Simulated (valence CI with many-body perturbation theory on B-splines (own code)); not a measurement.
**E1 transitions of Rn³⁺**

Method: configuration interaction combined with many-body perturbation theory (CI+MBPT): five valence electrons over a frozen Dirac-Fock core [Xe] 4f14 5d10, radial functions for each j: 11 s, 11 p, 10 d, 8 f, 5 g, 2 h, with the one-electron correlation potential Σ1, the two-electron term Σ2, the three-electron term Σ3, Breit, model QED; selected CI, second order for the rest, scaled by the run's own slope (own B-spline code, finite nucleus).

No measured spectrum was set against this ion. As an estimate, levels hold to about 250 cm⁻¹ or 0.2 % of their energy and the worst to 1 %, as in measured heavy ions of charge 2 to 7; those with d or f electrons hold less well. Among the levels kept, up to 2600 cm⁻¹ of a level comes from second order outside the variational space, and about a tenth of that is noise between levels of different J, which matters for small intervals.

Lines 1 to 50 of 597 in falling wavelength, among levels below 262462 cm⁻¹, chosen from the strongest by gf and those to the six lowest levels. Wavelengths and rates use the calculated energies, so an error of 300 cm⁻¹ moves a line at 22330 Å by 6.7 % and its rate by three times that or more. Electric multipoles are in the length gauge, E1 and E2 with the static RPA response of the core. Weak lines are less certain than strong ones. Lines between different terms over intervals too small for the method are left out, as are lines whose strength nearly cancels. Where a level lies close to another of its J and parity, the split of strength between their lines is uncertain. The highest levels of a list are the least certain.

Levels are named by their leading jj configuration (3d3/2^4 stands for four electrons in 3d with j = 3/2), which in mixed levels can hold well under half, so a name can repeat and another be missing. Letters in brackets count levels of one name in rising energy.

```
λ vac (Å)                               Upper                               Lower   A (s⁻¹)  log gf  Branch %
    22330          (6s^2 6p1/2^2 7f7/2) J=7/2          (6s^2 6p1/2^2 8d5/2) J=5/2  4.38e+06    0.42       0.5
    18910          (6s^2 6p1/2^2 7f5/2) J=5/2          (6s^2 6p1/2^2 8d3/2) J=3/2  7.61e+06    0.39       0.8
    16760      (6s 6p1/2^2 6p3/2 6d3/2) J=5/2          (6s^2 6p1/2^2 8d3/2) J=3/2  7.84e+05   -0.70       0.2
    16380          (6s^2 6p1/2^2 7f7/2) J=7/2  (6s^2 6p1/2 6p3/2 7d3/2) J=5/2 [a]  3.58e+06    0.06       0.4
    15770          (6s^2 6p1/2^2 9p1/2) J=1/2          (6s^2 6p1/2^2 8d3/2) J=3/2  1.95e+07    0.16      10.2
    15650          (6s^2 6p1/2^2 7f5/2) J=5/2  (6s^2 6p1/2 6p3/2 7d3/2) J=3/2 [a]  3.11e+06   -0.16       0.3
    14800          (6s^2 6p1/2^2 9p1/2) J=1/2             (6s^2 6p1/2^2 9s) J=1/2  1.93e+07    0.10      10.0
    13440          (6s^2 6p1/2^2 9p1/2) J=1/2  (6s^2 6p1/2 6p3/2 7d3/2) J=3/2 [a]  5.62e+06   -0.52       2.9
    13010          (6s^2 6p1/2^2 9p3/2) J=3/2          (6s^2 6p1/2^2 8d5/2) J=5/2  2.10e+07    0.33       7.1
    12210          (6s^2 6p1/2^2 6h9/2) J=9/2  (6s^2 6p1/2 6p3/2 7d5/2) J=7/2 [b]  2.71e+06   -0.22       0.4
    11780         (6s 6p1/2^2 6p3/2 7s) J=5/2  (6s^2 6p1/2 6p3/2 7d5/2) J=7/2 [b]  1.72e+06   -0.67       0.1
    11760      (6s^2 6p1/2 6p3/2 8p1/2) J=5/2  (6s^2 6p1/2 6p3/2 7d3/2) J=3/2 [b]  2.09e+06   -0.59       0.4
    11540          (6s^2 6p1/2^2 6g9/2) J=9/2      (6s 6p1/2^2 6p3/2 6d3/2) J=7/2  2.28e+06   -0.34       0.3
    11460  (6s^2 6p1/2 6p3/2 6f7/2) J=5/2 [b]  (6s^2 6p1/2 6p3/2 7d5/2) J=3/2 [b]  5.61e+06   -0.18       0.3
    11440  (6s^2 6p1/2 6p3/2 6f7/2) J=7/2 [b]  (6s^2 6p1/2 6p3/2 7d5/2) J=7/2 [b]  3.07e+06   -0.32       0.2
    11410          (6s^2 6p1/2^2 9p3/2) J=3/2          (6s^2 6p1/2^2 8d3/2) J=3/2  2.98e+06   -0.63       1.0
    11120  (6s^2 6p1/2 6p3/2 6f7/2) J=7/2 [a]  (6s^2 6p1/2 6p3/2 7d5/2) J=5/2 [a]  4.01e+06   -0.23       0.3
    10950      (6s^2 6p1/2 6p3/2 6f7/2) J=3/2      (6s^2 6p1/2 6p3/2 7d5/2) J=1/2  8.87e+06   -0.20       0.8
    10900      (6s^2 6p1/2 6p3/2 8p1/2) J=5/2  (6s^2 6p1/2 6p3/2 7d3/2) J=5/2 [b]  2.83e+06   -0.52       0.6
    10890          (6s^2 6p1/2^2 9p3/2) J=3/2             (6s^2 6p1/2^2 9s) J=1/2  3.89e+07    0.44      13.1
    10860  (6s^2 6p1/2 6p3/2 6f5/2) J=9/2 [b]  (6s^2 6p1/2 6p3/2 7d5/2) J=7/2 [b]  1.45e+07    0.41       1.1
    10800  (6s^2 6p1/2 6p3/2 6f7/2) J=5/2 [c]  (6s^2 6p1/2 6p3/2 7d5/2) J=3/2 [b]  8.06e+06   -0.07       0.8
    10770  (6s^2 6p1/2 6p3/2 6f7/2) J=7/2 [b]  (6s^2 6p1/2 6p3/2 7d5/2) J=5/2 [b]  1.62e+07    0.35       1.1
    10740          (6s^2 6p1/2^2 9p3/2) J=3/2  (6s^2 6p1/2 6p3/2 7d3/2) J=5/2 [a]  1.53e+07    0.02       5.2
    10700          (6s^2 6p1/2^2 6g9/2) J=9/2      (5f7/2 6s^2 6p3/2^2) J=7/2 [b]  1.20e+06   -0.68       0.2
    10670      (6s^2 6p3/2^2 7p3/2) J=3/2 [b]  (6s^2 6p1/2 6p3/2 7d3/2) J=3/2 [b]  5.78e+06   -0.40       0.6
    10630      (6s^2 6p1/2 6p3/2 8p1/2) J=1/2  (6s^2 6p1/2 6p3/2 7d3/2) J=1/2 [a]  6.99e+06   -0.63       2.3
    10620      (6s 6p1/2^2 6p3/2 6d5/2) J=9/2  (6s^2 6p1/2 6p3/2 7d5/2) J=7/2 [a]  2.38e+06   -0.39       0.2
    10540  (6s^2 6p1/2 6p3/2 6f5/2) J=7/2 [a]  (6s^2 6p1/2 6p3/2 7d5/2) J=5/2 [a]  1.16e+07    0.19       0.8
    10540  (6s^2 6p1/2 6p3/2 6f7/2) J=5/2 [a]     (6s^2 6p1/2 6p3/2 8s) J=3/2 [b]  8.16e+06   -0.09       0.6
    10480          (6s^2 6p1/2^2 6g7/2) J=7/2      (6s 6p1/2^2 6p3/2 6d3/2) J=5/2  5.04e+06   -0.18       0.6
    10460  (6s^2 6p1/2 6p3/2 6f5/2) J=9/2 [a]      (6s^2 6p1/2 6p3/2 7d5/2) J=9/2  2.92e+06   -0.32       0.2
    10440  (6s^2 6p1/2 6p3/2 6f5/2) J=5/2 [b]  (6s^2 6p1/2 6p3/2 7d3/2) J=3/2 [b]  6.47e+06   -0.20       0.4
    10390  (6s^2 6p1/2 6p3/2 8p1/2) J=3/2 [a]          (6s^2 6p1/2^2 8d5/2) J=5/2  8.29e+06   -0.27       3.0
    10350  (6s^2 6p1/2 6p3/2 6f7/2) J=7/2 [a]          (6s^2 6p1/2^2 8d5/2) J=5/2  4.96e+06   -0.20       0.3
    10350  (6s^2 6p1/2 6p3/2 8p1/2) J=3/2 [b]  (6s^2 6p1/2 6p3/2 7d3/2) J=1/2 [b]  1.10e+07   -0.15       1.8
    10180          (6s^2 6p1/2^2 9d5/2) J=5/2  (6s^2 6p1/2 6p3/2 8p1/2) J=3/2 [a]  3.02e+06   -0.55       0.5
    10150          (6s^2 6p1/2^2 6f7/2) J=7/2          (6s^2 6p1/2^2 7d5/2) J=5/2  2.46e+07    0.48       1.8
    10130        (6s^2 6p1/2^2 6h11/2) J=11/2      (6s^2 6p1/2 6p3/2 7d5/2) J=9/2  3.87e+06   -0.15       0.6
    10090          (6s^2 6p1/2^2 6g9/2) J=9/2          (6s^2 6p1/2^2 7f7/2) J=7/2  7.33e+07    1.05       9.6
    10050          (6s^2 6p1/2^2 6g7/2) J=7/2          (6s^2 6p1/2^2 7f7/2) J=7/2  2.66e+06   -0.49       0.3
    10020          (6s^2 6p1/2^2 8p1/2) J=1/2      (6s^2 6p3/2^2 6d3/2) J=3/2 [a]  9.48e+06   -0.54       4.2
     9951  (6s^2 6p1/2 6p3/2 6f5/2) J=5/2 [a]          (6s^2 6p1/2^2 8d3/2) J=3/2  3.94e+06   -0.45       0.3
     9943  (6s^2 6p1/2 6p3/2 6f7/2) J=7/2 [a]  (6s^2 6p1/2 6p3/2 7d5/2) J=7/2 [a]  3.59e+06   -0.37       0.2
     9889  (6s^2 6p1/2 6p3/2 6f5/2) J=7/2 [b]  (6s^2 6p1/2 6p3/2 7d3/2) J=5/2 [b]  1.78e+07    0.32       1.2
     9878          (6s^2 6p1/2^2 6h9/2) J=9/2      (6s^2 6p1/2 6p3/2 7d5/2) J=9/2  1.37e+06   -0.70       0.2
     9784          (6s^2 6p1/2^2 6g7/2) J=7/2          (6s^2 6p1/2^2 7f5/2) J=5/2  7.55e+07    0.94       9.3
     9780  (6s^2 6p1/2 6p3/2 6f7/2) J=5/2 [a]  (6s^2 6p1/2 6p3/2 7d5/2) J=3/2 [a]  9.32e+06   -0.10       0.7
     9756  (6s^2 6p1/2 6p3/2 6f5/2) J=5/2 [b]  (6s^2 6p1/2 6p3/2 7d3/2) J=5/2 [b]  7.12e+06   -0.21       0.5
     9700  (6s^2 6p1/2 6p3/2 8p1/2) J=3/2 [a]  (6s^2 6p1/2 6p3/2 7d3/2) J=1/2 [a]  3.92e+06   -0.66       1.4
```

Cost: the run behind this needed 11 min of wall time on one thread of Intel Xeon at 2.3 GHz. The host was shared, so the time is rough.
